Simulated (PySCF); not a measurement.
Constitutional and geometric isomers with formula C2H8Si2. All species are isolated molecules in the gas phase. One relaxed conformer stands for each flexible species; it need not be the lowest. Strings in code marks are SMILES.

All values below come from B3LYP-D3(BJ)/def2-TZVP (PySCF). All candidates: neutral, multiplicity 1. B3LYP has the VWN-RPA correlation part, as in Gaussian. 

- LUMO: -0.36 eV
- HOMO–LUMO gap: 6.06 eV
- dipole moment: 0.55 D

**Question.** Name which member has these values.
A. `CC1[SiH2][SiH2]1`
B. `C1C[SiH2][SiH2]1`
C. `[SiH3]/C=C\[SiH3]`
D. `C/[SiH]=C\[SiH3]`

**Answer.** A, `CC1[SiH2][SiH2]1`. The others give `C1C[SiH2][SiH2]1`: -0.13 eV, 7.10 eV, 0.62 D; `[SiH3]/C=C\[SiH3]`: -1.31 eV, 6.45 eV, 0.80 D; `C/[SiH]=C\[SiH3]`: -1.29 eV, 5.04 eV, 2.44 D
